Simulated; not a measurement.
Question: These are the eigenvalues of the occupied orbitals of an atom or ion with whole-number occupations (Ry). Calculated with a radial shooting solver on a logarithmic mesh with Libxc functionals: Dirac Kohn-Sham, PBE, spin-unpolarised, spherical densities, finite nucleus; Fermi nuclear charge, rms radius of each element as measured or else 0.836 A^(1/3) + 0.57 fm.

1s1/2: -7637.248
2s1/2: -1402.823
2p1/2: -1351.753
2p3/2: -1125.748
3s1/2: -348.4579
3p1/2: -325.0445
3p3/2: -273.6011
3d3/2: -235.5374
3d5/2: -224.8678
4s1/2: -86.01151
4p1/2: -75.56852
4p3/2: -62.47284
4d3/2: -45.56470
4d5/2: -43.13157
4f5/2: -21.00173
4f7/2: -20.39676
5s1/2: -18.43904
5p1/2: -14.55022
5p3/2: -11.67793
5d3/2: -6.01820
5d5/2: -5.60954
6s1/2: -3.22142
6p1/2: -2.16919
6p3/2: -1.72828
7s1/2: -0.65959

Which element is it, and in what charge state? The configuration may be excited. Open shells, if any, fill j = l - 1/2 first.

Answer: Z = 88, radium, charge +1: Ra+ in [Hg] 6p5 7s2. The list shows which subshells hold electrons but not how many an open one holds; the 1s level, -3818.6 hartree, gives Z - s = 87.4 by -(Z - s)^2/2, which with screening and relativity narrows Z to a few neighbours, and the depths of the outer levels then fix element, charge and occupations together.

Timing: the calculation behind this took 0.25 s on one thread (processor not recorded).
